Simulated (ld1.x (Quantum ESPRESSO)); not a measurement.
**uranium: variants of one TM potential**

Base potential:

```json
{
  "Element": "uranium",
  "Generator": "ld1.x (Quantum ESPRESSO) 7.5",
  "Type": "norm-conserving Troullier–Martins (Kleinman–Bylander form)",
  "Functional": "PBE",
  "Relativity": "scalar-relativistic",
  "Frozen core": "[Rn]",
  "Valence charge": "6",
  "Reference configuration": "5f3 6d1 7s2 7p0",
  "Partial waves": "7s (bound): rc 3.45 bohr; 7p (bound, empty): rc 3.45 bohr; 6d (bound): rc 4.00 bohr; 5f (bound): rc 1.70 bohr",
  "Local potential": "all-electron potential smoothed inside 2.30 bohr (lloc = -2)",
  "Core correction": "a·sin(br)/r model core inside 1.25 bohr"
}
```

Cutoffs, loose and tight: the cutoffs (Ry, on a coarse ladder) from which the occupation-weighted sum of valence levels, in a spherical-Bessel basis at the reference potential, stays within 10 and 1 mRy of its value at 400 Ry. They do not see the model core or the augmentation charge, which bear on the density cutoff. Test errors are all-electron minus pseudo excitation energies from the reference, over the configurations 5f3 6d1 7s1 7p0; 5f3 6d1 7s0 7p0; 5f3 6d0 7s0 7p0; 5f3 6d2 7s0 7p0; 5f2 6d2 7s2 7p0; 5f4 6d0 7s1 7p0; 5f3 6d1 7s0 7p2. A dash means not determined; rows that change the core or the reference have their own tests. The largest error is taken over the tests solved by every variant that gives reliable tests at all: 5f3 6d1 7s0 7p0; 5f3 6d1 7s1 7p0; 5f3 6d2 7s0 7p0; 5f4 6d0 7s1 7p0.

A true bound ghost makes a file unfit for plane-wave use even where its test errors are small: the radial tests pick states by their node count and pass the ghost by. Where a test does run into it, the solver fails or the error is huge.

```tsv
change	outcome	cutoff, loose	cutoff, tight	bound ghosts	largest test error (meV)
base	generated	90 Ry	100 Ry	s, p	-418
wave 6d (bound): rc 4.00 bohr becomes 6d (bound): rc 3.54 bohr	generated	90 Ry	100 Ry	s, p	-409
local potential all-electron potential smoothed inside 4.18 bohr (lloc = -2)	generated	90 Ry	100 Ry	none	-542
wave 7p (bound): rc 3.45 bohr becomes 7p (bound): rc 3.62 bohr	generated	90 Ry	100 Ry	s, p	-418
core [Xe] 4f14, valence charge 24; reference 5d10 5f3 6s2 6p6 6d1 7s1.5 7p0.5; waves now 6s (bound): rc 1.90 bohr; 6p (bound): rc 2.75 bohr; 5f (bound): rc 1.40 bohr; 5d (bound): rc 1.25 bohr; local potential the d channel; core correction a·sin(br)/r model core inside 0.95 bohr	failed: run_pseudo: Errors in PS-KS equation	–	–	–	–
wave 5f (bound): rc 1.70 bohr becomes 5f (bound): rc 2.30 bohr	generated	60 Ry	70 Ry	s, p	-341
wave 7s (bound): rc 3.45 bohr becomes 7s (bound): rc 2.60 bohr	generated	90 Ry	100 Ry	s, p	-390
core correction a·sin(br)/r model core inside 1.16 bohr	generated	90 Ry	100 Ry	s, p	-421
```

(1) What comes out with this change to the base: all radii but the core radius scaled by about 0.74 (s 2.56, p 2.56, d 2.96, f 1.26 bohr); local potential all-electron potential smoothed inside 1.70 bohr (lloc = -2)?

(2) What comes out with this change to the base: local potential the p channel?

## Answers

(1) outcome: generated; cutoff, loose: 120 Ry; cutoff, tight: 140 Ry; bound ghosts: p, s; largest test error (meV): -311.

(2) outcome: generated; cutoff, loose: 90 Ry; cutoff, tight: 100 Ry; bound ghosts: s; largest test error (meV): -668.

Cost: 10 timed runs behind this (1 unconverged or failed) lasted 2.2 to 3.6 s of wall time each (median 2.5 s), on one thread (processor not recorded).
